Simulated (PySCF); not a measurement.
**Finite-field polarisability of Ga⁺ (gallium, charge +1)**

[Ar] 3d10 4s2, closed-shell 1S. Calculation: PySCF 2.14, in dyall-av3z (24s17p11d2f, 144 functions); scalar relativity by spin-free X2C-1e. Frozen: [Ar] 3d10. Energy changes in a uniform field (μhartree):

```
axis  F (au)        HF       MP2      CCSD   CCSD(T)
   x  0.0031  -101.682   -98.165   -95.891   -95.891
   x  0.0062  -406.822  -392.752  -383.660  -383.660
```

Q: Derive α along x at CCSD(T) from the two fields.

A: With ΔE = −αF²/2 − γF⁴/24, α = −(16 ΔE(F) − ΔE(2F))/(6F²) = 19.95 bohr³.

Q: And the mean polarisability at each level?

A: HF 21.16, MP2 20.43, CCSD 19.95, CCSD(T) 19.95 bohr³.
